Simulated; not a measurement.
Input (PBE-QIDH/def2-TZVPD):

Input:
```yaml
crystal:
  periodic: [false, false, false]
  atoms:
    - {symbol: Hg, position_ang: [0.00000000, 0.00000000, 0.00000000]}
basis:
  gaussian:
    orbitals: def2-TZVPD
hamiltonian:
  xc: {name: PBE-QIDH}
magnetization: {spin_polarized: false}
correlation: {electrons: outside_noble_gas}
scf: {lower_state_search: full}
```

End of the output:

```
integrals: 0.01 GiB planned
254 factors; integrals over basis functions are off by at most 1.8e-4 eV
mean field: 0.09 GiB planned
mean field evaluation 1: about -4167.7841 eV, gradient 7.0e-1 eV
mean field evaluation 2: about -4167.7842 eV, gradient 7.0e-1 eV
mean field evaluation 4: about -4167.7869 eV, gradient 2.9e-2 eV
mean field evaluation 8: about -4167.7869 eV, gradient 1.5e-4 eV
mean field evaluation 16: about -4167.7867 eV, gradient 1.6e-1 eV
mean field evaluation 32: about -4167.7869 eV, gradient 6.0e-2 eV
mean field -4167.78691459 eV, -153.1633440838 hartree, gradient 9.7e-6 eV, S^2 0.000000; 2 other end points of the search recorded, 0 dependent functions left out
4 core orbitals not correlated
reference -4167.78692196 eV, -153.1633443547 hartree; 6, 6 occupied and 36, 36 virtual orbitals, 254 factors
second order -10.18688956 eV of doubles, -0.00000000 eV of singles
Total energy: -4171.18255182 eV, -153.2881314502 hartree
```
